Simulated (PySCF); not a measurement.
# A series of derivatives of C=CCO[SiH2]C#N

Parent skeleton `[CH2:1]=[CH:2][CH2:3][O:4][SiH2:5][C:6]#[N:7]`; one hydrogen on atom 3 is replaced by X. Hydrogens on one atom are averaged.

How the numbers were obtained: GFN2-xTB geometry, GIAO PBE0/pcSseg-1 shieldings, in PySCF 2.14 (one computed conformer, no solvent, no relativistic terms).

References, each an isolated molecule treated in the same way: ¹³C and ²⁹Si and ¹H against TMS; ¹⁷O against H2O; NH3 for ¹⁵N.

Parent (X = H): C1 119.9, C2 142.4, C3 68.7, O4 19.4, Si5 -58.1, C6 124.8, N7 361.2, H(C1) 5.81, H(C2) 6.11 ppm. Effects are Δδ = δ(X) − δ(H), positive for deshielding.

Question: Give Δδ (ppm) for X = CHO, vinyl, N=CH2, COOH, CH3, C2H5, OSiH3, CH2CN, COCH3.

Answer: 
| X | SMILES | C1 | C2 | C3 | O4 | Si5 | C6 | N7 | H(C1) | H(C2) |
| --- | --- | --- | --- | --- | --- | --- | --- | --- | --- | --- |
| CHO | C=C[C@@H](C=O)O[SiH2]C#N | +5.6 | -7.2 | +14.8 | +4.4 | -3.1 | +1.7 | -6.7 | +0.15 | +0.08 |
| vinyl | C=CC(C=C)O[SiH2]C#N | +4.8 | +5.7 | +17.6 | +39.0 | -5.0 | +1.8 | +3.1 | -0.24 | +0.20 |
| N=CH2 | C=C[C@@H](N=C)O[SiH2]C#N | +2.2 | +6.7 | +31.5 | +50.6 | -6.7 | +2.8 | -6.4 | -0.34 | +0.23 |
| COOH | C=C[C@H](O[SiH2]C#N)C(=O)O | +5.1 | -2.8 | +7.2 | -0.4 | -6.1 | +3.0 | -10.3 | +0.24 | +0.06 |
| CH3 | C=C[C@H](C)O[SiH2]C#N | +6.1 | +8.6 | +10.3 | +40.4 | -5.3 | +2.3 | +0.2 | -0.15 | +0.34 |
| C2H5 | C=C[C@@H](CC)O[SiH2]C#N | +8.8 | +7.5 | +16.1 | +40.1 | -6.0 | +2.9 | -0.8 | -0.05 | +0.28 |
| OSiH3 | C=C[C@@H](O[SiH3])O[SiH2]C#N | +4.7 | +3.9 | +32.1 | +69.0 | -6.0 | +2.3 | -2.9 | -0.16 | +0.44 |
| CH2CN | C=C[C@@H](CC#N)O[SiH2]C#N | +9.0 | +2.3 | +11.9 | +33.0 | +0.4 | -0.1 | +2.0 | +0.00 | -0.03 |
| COCH3 | C=C[C@H](O[SiH2]C#N)C(C)=O | +7.6 | +4.8 | +15.5 | +20.1 | -8.0 | +2.3 | -8.6 | -0.04 | -0.31 |

Question: Which position responds most, and to which substituents?

Answer: O4: from -0.4 ppm with COOH to +69.0 ppm with OSiH3.

Unscaled 17O shifts of doubly bonded oxygen tend to come out too high, by tens of ppm or more. Experimental scales use liquid or dissolved standards, which lie at an offset from isolated H2O (liquid H2O: subtract about 36 ppm) and NH3 (liquid NH3: subtract about 20 ppm). Unscaled 15N shifts of sp2 nitrogen come out 20 to 40 ppm too high even then.

Time and hardware: 10 timed runs behind this (PBE0/pcSseg-1 NMR shielding; inputs of 14 to 20 atoms) took 46 s to 1.8 min of wall time each (median 76 s), on one thread of Arm Neoverse N1. The hosts were shared with other jobs.
